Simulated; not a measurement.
Frontier orbitals of C₈H₄Hf, SMILES `C#[C][Hf]([C]#C)([C]#C)[C]#C`.

Total charge 0; spin multiplicity 1. Correlated methods include outer-core shells of Hf, which these sets cover unevenly. Hf takes the def2 core potential. The structure was optimised at the PBE0-D4/def2-TZVP level. Basis def2-TZVPP.

Orbital energies of one run (eV). Highest occupied ones, from the top: -10.93, -10.93, -10.93, -11.33, -11.33, -11.33, -11.54, -11.55, -13.38, -13.38, -13.38, -14.61, -18.30, -18.30. Empty: -0.25, -0.25, 0.58, 0.58, 0.59, 2.36.

Question: Which functional gave them?
A. LC-ωPBE
B. ωB97M-V
C. PBE0
D. BLYP

Answer: A. HOMO energies: LC-ωPBE -10.93, BLYP -6.81, ωB97M-V -10.37, PBE0 -8.16 eV.

LC-ωPBE has ω = 0.4 bohr⁻¹.

Wall-clock time of a run on this molecule: PBE0-D4/def2-TZVP vibrational analysis, 4.4 min. It ran on one NVIDIA H100 GPU, with 2 threads of AMD EPYC 7R13. Shared host and GPU; development build.
